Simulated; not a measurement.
Reactions of C$_{2}$H$_{5}$ClSi$_{2}$, SMILES `[SiH3]C#C[SiH2]Cl`.

Isolated molecules relaxed with PBE0-D4/def2-TZVP; ΔE leaves out vibrations. CCSD(T)/CBS is the MP2 limit (def2-TZVPP, def2-QZVPP) plus CCSD(T) − MP2 in def2-TZVPP, frozen cores. This one scheme is used for every species. For Ge outer-core shells are correlated without core-valence functions, which leaves a few kJ/mol of doubt a bond. Scalar relativity is left out up to krypton. One conformer a species, not always the lowest.

**Question.** Order these by ΔE at CCSD(T)/CBS, lowest first. (Best estimate.)
A. `[SiH3]C#C[SiH2]Cl` + H₂O → `O[SiH2]C#C[SiH3]` + HCl
B. `[SiH3]C#C[SiH2]Cl` + `[OH][GeH3]` → `[SiH3]C#C[O][GeH3]` + `[SiH3]Cl`
C. `[SiH3]C#C[SiH2]Cl` + `C[SiH](S)Cl` → `C[SiH](Cl)S[SiH2]Cl` + `C#C[SiH3]`
D. `[SiH3]C#C[SiH2]Cl` + H–F → `FC#C[SiH3]` + `[SiH3]Cl`
E. `[SiH3]C#C[SiH2]Cl` + `CN[SiH](O)O` → `O[SiH](O)N[SiH2]Cl` + `CC#C[SiH3]`
F. `[SiH3]C#C[SiH2]Cl` → `C#C[SiH3]` + `[SiH]Cl`

**Answer.** E (-24.3 kcal/mol), C (-7.9 kcal/mol), A (+1.1 kcal/mol), B (+25.8 kcal/mol), D (+42.7 kcal/mol), F (+55.6 kcal/mol).

Largest T1 diagnostic: 0.013, for `[SiH]Cl`.

Wall-clock times of runs on species here: MP2/def2-QZVPP single point (9 runs), 3.7 to 29 s each. They ran on 2 to 4 threads of AMD EPYC 7R13 or Arm Neoverse V1 (where recorded), plus one NVIDIA H100 GPU for 2 of the runs. Some shared hosts and GPUs; development build.
